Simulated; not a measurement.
Reactions of `[CH3][GeH2][C]1=CC1`.

Isolated molecules relaxed with PBE0-D4/def2-TZVP; ΔE leaves out vibrations. CBS: MP2 limit from def2 TZ/QZ plus the TZ coupled-cluster correction, frozen cores. This one scheme is used for every species. For Ge outer-core shells are correlated without core-valence functions, which leaves a few kJ/mol of doubt a bond. Scalar relativity is left out up to krypton. One conformer a species, not always the lowest.

```json
{"reaction": "`[CH3][GeH2][C]1=CC1` + H₂ → `C1=CC1` + `[CH3][GeH3]`", "HF/CBS(def2) (eV)": "-0.35", "CCSD(T)/CBS(def2) (eV)": "-0.09"}
{"reaction": "`[CH3][GeH2][C]1=CC1` + CH₃SH → `C[S][GeH2][CH3]` + `C1=CC1`", "HF/CBS(def2) (eV)": "-0.39", "CCSD(T)/CBS(def2) (eV)": "-0.41"}
{"reaction": "`[CH3][GeH2][C]1=CC1` + CH₃OH → `C[O][GeH2][CH3]` + `C1=CC1`", "HF/CBS(def2) (eV)": "-0.35", "CCSD(T)/CBS(def2) (eV)": "-0.22"}
{"reaction": "`[CH3][GeH2][C]1=CC1` + `BO` → `B[O][GeH2][CH3]` + `C1=CC1`", "HF/CBS(def2) (eV)": "-0.37", "CCSD(T)/CBS(def2) (eV)": "-0.21"}
{"reaction": "`[CH3][GeH2][C]1=CC1` + `[BH2][AlH2]` → `[BH2][AlH][CH3]` + `[GeH3][C]1=CC1`", "HF/CBS(def2) (eV)": "-0.12", "CCSD(T)/CBS(def2) (eV)": "-0.12"}
{"reaction": "`[CH3][GeH2][C]1=CC1` + `F[SiH]` → `[GeH3][C]1=CC1` + `C[Si]F`", "HF/CBS(def2) (eV)": "-0.28", "CCSD(T)/CBS(def2) (eV)": "-0.28"}
{"reaction": "`[CH3][GeH2][C]1=CC1` + `CB(O)S` → `COB(C)S` + `[GeH3][C]1=CC1`", "HF/CBS(def2) (eV)": "0.70", "CCSD(T)/CBS(def2) (eV)": "0.82"}
{"reaction": "`[CH3][GeH2][C]1=CC1` + `N=CO` → `[CH3][GeH2]/[N]=C\\O` + `C1=CC1`", "HF/CBS(def2) (eV)": "0.10", "CCSD(T)/CBS(def2) (eV)": "0.11"}
{"reaction": "`[CH3][GeH2][C]1=CC1` + `[AlH2][Cl]` → `[CH3][GeH2][AlH][Cl]` + `C1=CC1`", "HF/CBS(def2) (eV)": "-0.10", "CCSD(T)/CBS(def2) (eV)": "-0.19"}
```

Largest T1 diagnostic: 0.015, for `F[SiH]`.

Wall times of runs on species here (2 to 13 atoms): PBE0-D4/def2-TZVP relaxation (21 runs), 0.15 to 53 s each on 2 to 4 threads, plus one NVIDIA H100 GPU for one of the runs; PBE0-D4/def2-TZVP vibrational analysis (16 runs), 0.15 s to 1.9 min each on 2 to 4 threads. They ran on various AMD EPYC, Arm Neoverse and Intel Xeon processors (where recorded). Some hosts and some GPUs were shared with other jobs. The program was a development build.
